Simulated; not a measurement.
The multiplicity was assumed; other spin states weren't computed.

Z-matrix (Å, degrees):
```
Sc
C 1 2.3804
H 2 1.0941 1 134.28
C 2 1.4176 3 112.34 1 -87.19
H 4 1.0941 2 112.32 3 0.08
C 4 1.4174 5 112.33 2 -174.32
H 6 1.0941 4 112.34 5 -0.03
C 2 1.4176 3 112.34 4 174.39
H 8 1.0941 2 112.32 3 -0.08
C 8 1.4174 9 112.33 2 174.32
H 10 1.0941 8 112.34 9 0.03
C 10 1.4177 11 112.32 8 174.35
H 12 1.0941 10 112.33 11 0.04
C 12 1.4175 13 112.34 10 174.38
H 14 1.0941 12 112.33 13 -0.09
C 14 1.4175 15 112.33 12 174.31
H 16 1.0941 14 112.34 15 0.08
C 1 2.4371 2 148.99 3 34.64
H 18 1.0913 1 119.02 2 116.95
C 18 1.4217 19 125.99 1 89.47
H 20 1.0913 18 126.00 19 0.00
C 20 1.4218 21 126.00 18 178.94
H 22 1.0913 20 126.00 21 0.00
C 22 1.4218 23 126.00 20 178.94
H 24 1.0913 22 126.00 23 0.00
C 24 1.4217 25 126.00 22 178.94
H 26 1.0913 24 125.99 25 0.00
```
Charge 0, multiplicity 1.

**Question.** Give the HOMO–LUMO gap, charge on the central atom (Mulliken), HOMO, dipole moment and total energy at the level PBE0-D3(BJ)/def2-TZVP // r2SCAN-D4/def2-SVP run with an electronic-structure code.

**Answer.** 
The HOMO–LUMO gap is 5.16 eV, the charge on the central atom (Mulliken) comes out as 0.73 e and the HOMO is -5.80 eV. The dipole moment comes out as 0.212 e·Å. The total energy comes out as -1263.4035 Ha.
